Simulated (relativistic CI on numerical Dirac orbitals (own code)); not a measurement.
Line list: Electric-dipole lines, Fm⁴¹⁺

These numbers are calculated, not measured: Dirac-Coulomb-Breit CI, orbitals from a KLI potential per configuration, a model potential for QED, unscaled Slater integrals (own radial code, finite nucleus).

CI space (outside the closed core [Ar] 3d10): 4s2 4p6 4d10 4f13, 4s2 4p6 4d9 4f14, 4s2 4p6 4d10 4f12 5s, 4s2 4p6 4d10 4f11 5s2, 4s2 4p6 4d10 4f12 5p, 4s2 4p5 4d10 4f14, 4s2 4p6 4d10 4f11 5s 5p, 4s2 4p6 4d10 4f12 5d, 4s2 4p6 4d10 4f11 5p2, 4s2 4p6 4d10 4f11 5s 5d, 4s2 4p6 4d9 4f13 5s, 4s2 4p6 4d9 4f12 5s2, 4s 4p6 4d10 4f14, 4s2 4p6 4d10 4f12 5f, 4s2 4p6 4d10 4f11 5p 5d, 4s2 4p6 4d8 4f14 5s, 4s2 4p6 4d9 4f12 5s 5p, 4s2 4p6 4d9 4f13 5p, 4s2 4p6 4d10 4f12 6s, 4s2 4p6 4d8 4f14 5p, 4s2 4p6 4d10 4f11 5d2, 4s2 4p6 4d10 4f12 5g, 4s2 4p6 4d9 4f12 5p2, 4s2 4p6 4d10 4f12 6p, 4s2 4p6 4d8 4f13 5s2, 4s2 4p6 4d9 4f13 5d, 4s2 4p5 4d10 4f12 5s2, 4s2 4p6 4d8 4f14 5d, 4s2 4p6 4d10 4f12 6d, 4s2 4p5 4d10 4f13 5s, 4s2 4p5 4d9 4f14 5s, 4s2 4p6 4d10 4f12 7s, 4s2 4p6 4d9 4f13 6s, 4p6 4d10 4f14 5s. Levels of other configurations are missing.

| λ vac (Å) | Lower | Upper | A (s⁻¹) | gf | Branching (%) |
| --- | --- | --- | --- | --- | --- |
| 18.674 | 4s2 4p6 4d10 4f13 2F°_7/2 [1] | 4s2 4p6 4d10 4f12 5d 2F_7/2 [200] | 3.98e+12 | 1.66e+00 | 84.6 |
| 18.694 | 4s2 4p6 4d10 4f13 2F°_7/2 [1] | 4s2 4p6 4d10 4f12 5d 2G_9/2 [199] | 3.45e+12 | 1.81e+00 | 74.8 |
| 28.787 | 4s2 4p6 4d10 4f12 5s 2H_11/2 [4] | 4s2 4p6 4d9 4f13 5s 2G°_9/2 [398] | 5.37e+12 | 6.67e+00 | 95.4 |
| 28.801 | 4s2 4p6 4d10 4f12 5s 4H_13/2 [3] | 4s2 4p6 4d9 4f13 5s 4G°_11/2 [394] | 5.37e+12 | 8.02e+00 | 93.9 |
| 28.863 | 4s2 4p6 4d10 4f12 5s 2F_7/2 [6] | 4s2 4p6 4d9 4f13 5s 2D°_5/2 [400] | 3.78e+12 | 2.83e+00 | 82.7 |
| 28.874 | 4s2 4p6 4d10 4f12 5s 4F_9/2 [5] | 4s2 4p6 4d9 4f13 5s 4D°_7/2 [396] | 3.56e+12 | 3.56e+00 | 78.7 |
| 29.335 | 4s2 4p6 4d10 4f13 2F°_7/2 [1] | 4s2 4p6 4d9 4f14 2D_5/2 [50] | 3.17e+12 | 2.46e+00 | 95.9 |
| 30.030 | 4s2 4p6 4d10 4f12 5s 4F_9/2 [5] | 4s2 4p6 4d9 4f13 5s 4F°_9/2 [330] | 2.26e+12 | 3.06e+00 | 93.9 |
| 46.161 | 4s2 4p6 4d10 4f12 5p 4I°_11/2 [33] | 4s2 4p6 4d10 4f12 5d 4K_13/2 [158] | 1.84e+12 | 8.25e+00 | 96.9 |
| 46.218 | 4s2 4p6 4d10 4f12 5p 2I°_13/2 [28] | 4s2 4p6 4d10 4f12 5d 2K_15/2 [137] | 1.85e+12 | 9.50e+00 | 97.3 |
| 54.993 | 4s2 4p6 4d10 4f12 5s 4H_13/2 [3] | 4s2 4p6 4d10 4f12 5p 4H°_13/2 [57] | 6.48e+11 | 4.11e+00 | 62.6 |
| 55.096 | 4s2 4p6 4d10 4f12 5s 4F_9/2 [5] | 4s2 4p6 4d10 4f12 5p 4G°_11/2 [60] | 5.67e+11 | 3.10e+00 | 54.4 |
| 55.182 | 4s2 4p6 4d10 4f12 5s 2D_5/2 [7] | 4s2 4p6 4d10 4f12 5p 2F°_7/2 [63] | 9.21e+11 | 3.37e+00 | 87.8 |
| 55.438 | 4s2 4p6 4d10 4f12 5s 2H_11/2 [4] | 4s2 4p6 4d10 4f12 5p 4H°_13/2 [57] | 3.85e+11 | 2.48e+00 | 37.2 |
| 55.572 | 4s2 4p6 4d10 4f12 5s 4F_9/2 [5] | 4s2 4p6 4d10 4f12 5p 2G°_9/2 [56] | 5.37e+11 | 2.49e+00 | 54.0 |
| 55.873 | 4s2 4p6 4d10 4f12 5s 4H_13/2 [3] | 4s2 4p6 4d10 4f12 5p 4I°_15/2 [53] | 1.01e+12 | 7.56e+00 | 100.0 |
| 55.896 | 4s2 4p6 4d10 4f12 5s 4H_11/2 [10] | 4s2 4p6 4d10 4f12 5p 4I°_13/2 [66] | 1.00e+12 | 6.58e+00 | 99.4 |
| 56.016 | 4s2 4p6 4d10 4f12 5s 2H_11/2 [4] | 4s2 4p6 4d10 4f12 5p 2G°_9/2 [54] | 8.66e+11 | 4.07e+00 | 92.5 |
| 56.045 | 4s2 4p6 4d10 4f12 5s 4F_9/2 [5] | 4s2 4p6 4d10 4f12 5p 4G°_11/2 [55] | 4.57e+11 | 2.58e+00 | 46.6 |
| 56.174 | 4s2 4p6 4d10 4f12 5s 2I_13/2 [18] | 4s2 4p6 4d10 4f12 5p 2K°_15/2 [80] | 9.96e+11 | 7.54e+00 | 100.0 |

Terms are leading LS components. Brackets give the number of a level in order of energy, since labels repeat. The list gives strong lines, with weight on those to low levels, without lines whose two gauges differ by over a factor of 2.5, among the lowest 400 of 9997 levels, so that lines to higher ones, which can be the strongest, are missing. Levels whose partners in the same complex of configurations lie outside the list can be far off, and so can their lines. Rates are taken at the computed energies, electric ones in the length gauge.

At this charge energies of transitions that change n are usually good to better than 1 %, and those within a shell (Δn = 0) to a few per cent.

Q: From the table, what is the radiative lifetime of 4s2 4p6 4d10 4f12 5p 4H°_13/2?

A: The listed rates from this level add up to about 1.03e+12 s⁻¹, 100 % of its decay; with all channels τ = 9.66e-13 s.

LS names give the leading component of a level, which can be under half, so a name can repeat, a term be missing and a line seem to break the LS rules.

Run time: the calculation behind this took 25 s of wall time on one thread (processor not recorded).
